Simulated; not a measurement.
Eu15+, configuration [Ar] 3d10 4s2 4p5.5 4d10 4f2 5s0.5 (fractional occupations, a model configuration).

All-electron calculation, Dirac Kohn-Sham, PW91, spin-unpolarised, spherical densities, finite nucleus; open shells are shared between the two j in proportion to 2j + 1; Fermi nuclear charge, rms radius 5.1115 fm. Program: a radial shooting solver on a logarithmic mesh with Libxc functionals.

Energy parts (eV):
total: -293276.65
kinetic: 318998.03
electron-nucleus: -703796.94
Hartree: 97852.80
exchange-correlation: -6330.54

Orbitals (lengths in bohr, moments of r in powers of bohr; <r^-3> diverges for s and p1/2; r(max) is where P^2 peaks; r(90%) holds 90 % of the orbital's charge):
| orbital | occ. | eigenvalue (eV) | r(max) | <1/r> | r(90%) | <r^-3> | small-component weight |
|---|---|---|---|---|---|---|---|
| 1s1/2 | 2 | -48647.50 | 0.01420 | 70.22 | 0.0403 | - | 5.50e-02 |
| 2s1/2 | 2 | -8258.142 | 0.08072 | 16.72 | 0.147 | - | 1.21e-02 |
| 2p1/2 | 2 | -7852.435 | 0.06106 | 16.70 | 0.130 | - | 1.22e-02 |
| 2p3/2 | 4 | -7204.125 | 0.06679 | 14.82 | 0.139 | 9389 | 1.13e-02 |
| 3s1/2 | 2 | -2072.572 | 0.2290 | 6.092 | 0.366 | - | 3.82e-03 |
| 3p1/2 | 2 | -1897.217 | 0.2161 | 6.007 | 0.358 | - | 3.76e-03 |
| 3p3/2 | 4 | -1764.843 | 0.2283 | 5.534 | 0.376 | 1980 | 3.52e-03 |
| 3d3/2 | 4 | -1460.977 | 0.1817 | 5.408 | 0.348 | 331.1 | 3.40e-03 |
| 3d5/2 | 6 | -1432.187 | 0.1852 | 5.290 | 0.354 | 295.6 | 3.33e-03 |
| 4s1/2 | 2 | -658.0563 | 0.5226 | 2.603 | 0.792 | - | 1.27e-03 |
| 4p1/2 | 1.83333 | -589.2585 | 0.5262 | 2.509 | 0.814 | - | 1.20e-03 |
| 4p3/2 | 3.66667 | -557.9636 | 0.5505 | 2.355 | 0.849 | 471.6 | 1.13e-03 |
| 4d3/2 | 4 | -443.5389 | 0.5538 | 2.176 | 0.901 | 70.03 | 9.90e-04 |
| 4d5/2 | 6 | -437.5616 | 0.5613 | 2.139 | 0.912 | 62.02 | 9.70e-04 |
| 4f5/2 | 0.857143 | -299.6756 | 0.5260 | 1.835 | 1.01 | 11.66 | 7.29e-04 |
| 4f7/2 | 1.14286 | -298.5849 | 0.5290 | 1.824 | 1.02 | 11.37 | 7.23e-04 |
| 5s1/2 | 0.5 | -293.9704 | 1.077 | 1.252 | 1.54 | - | 4.56e-04 |
| 5p1/2 | 0 | -268.0078 | 1.121 | 1.192 | 1.62 | - | 4.25e-04 |
| 5p3/2 | 0 | -259.1529 | 1.163 | 1.141 | 1.67 | 135.2 | 4.06e-04 |
| 6s1/2 | 0 | -169.5376 | 1.896 | 0.7588 | 2.53 | - | 2.45e-04 |

The highest occupied level is 5s1/2 at -293.97 eV. The electron density at the nucleus is 5.791e+05 e/bohr^3. The density falls to 0.001 e/bohr^3 at r = 1.94 bohr. Summed over all electrons, <r^2> = 10.02 bohr^2, which gives a Langevin (diamagnetic) susceptibility term of -7.94 x 10^-6 cm^3/mol.

The calculation behind this took 0.14 s of wall time on one thread (processor not recorded).
